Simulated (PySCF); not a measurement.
Isomers of C7H11N, mass 109.089 u with the commonest isotopes. Level of theory: PBE0/pcSseg-1 in PySCF (dipole) on a GFN2-xTB geometry, gas phase. One conformer each, none proved a minimum here; rigid rotors.

Question: Order these by radius of gyration √(Σ m r²/M), largest first.
A. `[CH2:1]=[N:2][C@@H:3]1[CH2:4][CH2:5][C@@H:6]2[CH2:7][C@H:8]12` with C1–N2–C3–C4 -127°, N2–C3–C4–C5 -144°, C3–C4–C5–C6 27°, C4–C5–C6–C7 48°, C5–C6–C7–C8 -97°
B. `[CH2:1]=[CH:2][C@@H:3]1[CH2:4][CH:5]=[N:6][CH2:7][CH2:8]1` with C1–C2–C3–C4 -119°, C2–C3–C4–C5 -167°, C3–C4–C5–N6 16°, C5–N6–C7–C8 15°, N6–C7–C8–C3 -47°
C. `[H]/[N:8]=[CH:7]\[C@H:6]1[C:2](=[CH2:1])[CH2:3][CH2:4][CH2:5]1` with C5–C6–C7–N8 -136°, C1–C2–C3–C4 165°, C2–C3–C4–C5 32°, C3–C4–C5–C6 -37°, C4–C5–C6–C7 -88°
D. `[CH2:1]=[CH:2][N:3]1[CH:4]=[C:5]([CH3:6])[CH2:7][CH2:8]1` with C1–C2–N3–C4 180°
E. `[C-:1]#[N+:2][CH:3]1[CH2:4][CH2:5][CH2:6][CH2:7][CH2:8]1` with N2–C3–C4–C5 180°, C3–C4–C5–C6 58°, C4–C5–C6–C7 -58°, C5–C6–C7–C8 57°
F. `[N:1]#[C:2][CH:3]1[CH2:4][CH2:5][CH2:6][CH2:7][CH2:8]1` with C2–C3–C4–C5 66°, C3–C4–C5–C6 57°, C4–C5–C6–C7 -58°, C5–C6–C7–C8 58°

Answer: D (2.104 Å), B (2.044 Å), E (2.005 Å), C (1.942 Å), A (1.909 Å), F (1.865 Å).

Question: Order these by dipole moment, largest first.
A. `[CH2:1]=[CH:2][N:3]1[CH:4]=[C:5]([CH3:6])[CH2:7][CH2:8]1` with C1–C2–N3–C4 180°
B. `[C-:1]#[N+:2][CH:3]1[CH2:4][CH2:5][CH2:6][CH2:7][CH2:8]1` with N2–C3–C4–C5 180°, C3–C4–C5–C6 58°, C4–C5–C6–C7 -58°, C5–C6–C7–C8 57°
C. `[H]/[N:8]=[CH:7]\[C@H:6]1[C:2](=[CH2:1])[CH2:3][CH2:4][CH2:5]1` with C5–C6–C7–N8 -136°, C1–C2–C3–C4 165°, C2–C3–C4–C5 32°, C3–C4–C5–C6 -37°, C4–C5–C6–C7 -88°
D. `[CH2:1]=[C:2]([CH3:3])/[CH:4]=[N:5]\[C:6](=[CH2:7])[CH3:8]` with C1–C2–C4–N5 172°, C4–N5–C6–C7 -69°
E. `[N:1]#[C:2][CH:3]1[CH2:4][CH2:5][CH2:6][CH2:7][CH2:8]1` with C2–C3–C4–C5 66°, C3–C4–C5–C6 57°, C4–C5–C6–C7 -58°, C5–C6–C7–C8 58°

Answer: B (4.21 D), E (3.97 D), C (2.73 D), D (1.87 D), A (1.35 D).

Question: Order these by rotational constant B, smallest first.
A. `[CH2:1]=[CH:2][N:3]1[CH:4]=[C:5]([CH3:6])[CH2:7][CH2:8]1` with C1–C2–N3–C4 180°
B. `[H]/[N:8]=[CH:7]\[C@H:6]1[C:2](=[CH2:1])[CH2:3][CH2:4][CH2:5]1` with C5–C6–C7–N8 -136°, C1–C2–C3–C4 165°, C2–C3–C4–C5 32°, C3–C4–C5–C6 -37°, C4–C5–C6–C7 -88°
C. `[CH2:1]=[N:2][C@@H:3]1[CH2:4][CH2:5][C@@H:6]2[CH2:7][C@H:8]12` with C1–N2–C3–C4 -127°, N2–C3–C4–C5 -144°, C3–C4–C5–C6 27°, C4–C5–C6–C7 48°, C5–C6–C7–C8 -97°
D. `[CH2:1]=[CH:2][C@@H:3]1[CH2:4][CH:5]=[N:6][CH2:7][CH2:8]1` with C1–C2–C3–C4 -119°, C2–C3–C4–C5 -167°, C3–C4–C5–N6 16°, C5–N6–C7–C8 15°, N6–C7–C8–C3 -47°
E. `[C-:1]#[N+:2][CH:3]1[CH2:4][CH2:5][CH2:6][CH2:7][CH2:8]1` with N2–C3–C4–C5 180°, C3–C4–C5–C6 58°, C4–C5–C6–C7 -58°, C5–C6–C7–C8 57°
F. `[N:1]#[C:2][CH:3]1[CH2:4][CH2:5][CH2:6][CH2:7][CH2:8]1` with C2–C3–C4–C5 66°, C3–C4–C5–C6 57°, C4–C5–C6–C7 -58°, C5–C6–C7–C8 58°

Answer: A (1263 MHz), D (1391 MHz), E (1497 MHz), C (1652 MHz), F (1816 MHz), B (1874 MHz).

| SMILES | point group | Ia (u·Å²) | Ib (u·Å²) | Ic (u·Å²) | κ | μa (D) | μb (D) | μc (D) |
| --- | --- | --- | --- | --- | --- | --- | --- | --- |
| C=CN1C=C(C)CC1 | Cs | 87.69 | 400.13 | 478.41 | -0.91 | 1.34 | 0.12 | 0.00 |
| [C-]#[N+]C1CCCCC1 | Cs | 117.49 | 337.63 | 421.93 | -0.81 | 4.15 | 0.00 | 0.72 |
| N#CC1CCCCC1 | Cs | 166.20 | 278.37 | 314.57 | -0.71 | 3.15 | 0.00 | 2.42 |
| C=C(C)/C=N\C(=C)C | C1 | 127.44 | 397.40 | 430.60 | -0.93 | 1.38 | 1.01 | 0.76 |
| C=N[C@@H]1CC[C@@H]2C[C@@H]21 | C1 | 120.09 | 305.99 | 368.96 | -0.80 | 0.19 | 0.40 | 1.27 |
| [H]/N=C\[C@@H]1CCCC1=C | C1 | 169.20 | 269.64 | 383.77 | -0.33 | 2.41 | 0.08 | 1.27 |
| C=C[C@@H]1CC=NCC1 | C1 | 111.32 | 363.30 | 436.71 | -0.86 | 1.76 | 0.11 | 0.34 |

Cost: 7 timed runs behind this (PBE0/pcSseg-1 NMR shielding; inputs of 19 atoms) took 23 to 65 s of wall time each (median 30 s), on one thread of various Arm Neoverse and Intel Xeon processors (where recorded). Some hosts were shared with other jobs.
